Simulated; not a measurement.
Gas-phase electronic energies from the program, PBE0-D4/def2-TZVP geometries. CCSD(T)/CBS is the MP2 limit (def2-TZVPP, def2-QZVPP) plus CCSD(T) − MP2 in def2-TZVPP, frozen cores. This one scheme is used for every species. DFT in def2-TZVPP. B3LYP here is the variant with VWN-RPA as its local correlation; programs differ in this. Each species was taken in one conformer, which may not be the lowest.

Reaction (ligand exchange at a B–C bond): `BC(=C)NCF` + `N#CO` → `BOC#N` + `C=CNCF`

**Question.** Is it downhill or uphill in electronic energy at CCSD(T)/CBS, and by how much? (Estimate.)

**Answer.** The calculation gave: Downhill: ΔE = -23.3 kcal/mol.

**Question.** What do these levels give: r2SCAN-D4, PBE0-D4, B3LYP-D4, ωB97X-V, ωB97M-V, B2PLYP, PBE, MP2/def2-TZVPP, CCSD/def2-TZVPP, CCSD(T)/def2-TZVPP, HF/def2-QZVPP, HF/CBS(def2)? (An estimate is asked.)

**Answer.** Computed: r2SCAN-D4 -22.3, PBE0-D4 -21.7, B3LYP-D4 -23.4, ωB97X-V -23.6, ωB97M-V -23.2, B2PLYP -24.2, PBE -21.5, MP2/def2-TZVPP -23.3, CCSD/def2-TZVPP -24.2, CCSD(T)/def2-TZVPP -23.4, HF/def2-QZVPP -27.7, HF/CBS(def2) -27.7 kcal/mol.

Largest T1 diagnostic among the species: 0.016.

From PBE to PBE0 (25 % exact exchange), in def2-TZVPP and without D4, ΔE moves by −0.7 kcal/mol. The D4 term adds +0.9 kcal/mol with B3LYP and +0.5 kcal/mol with PBE0; it sums over pairs of atoms, weighted by their polarisabilities, and B3LYP, whose exchange is more repulsive, gets the larger term. In def2-TZVPP, CCSD(T) changes the Hartree–Fock value by +4.0 kcal/mol (the triples alone add +0.8 kcal/mol) and MP2 changes it by +4.2 kcal/mol.

Wall-clock times of runs on species here (4 to 13 atoms): PBE0-D4/def2-TZVPP single point (4 runs), 1.6 to 3.8 s each on 2 to 4 threads; wB97X-V/def2-TZVPP single point (4 runs), 4.8 to 9.5 s each on 2 to 4 threads; CCSD(T)/def2-QZVPP single point, 18 s on one NVIDIA H100 GPU, with 2 threads; CCSD(T)/def2-TZVPP single point (4 runs), 6.6 s to 6.3 min each on 2 to 4 threads. They ran on various AMD EPYC and Arm Neoverse processors. The hosts and some GPUs were shared, so the times are rough. The program was a development build.
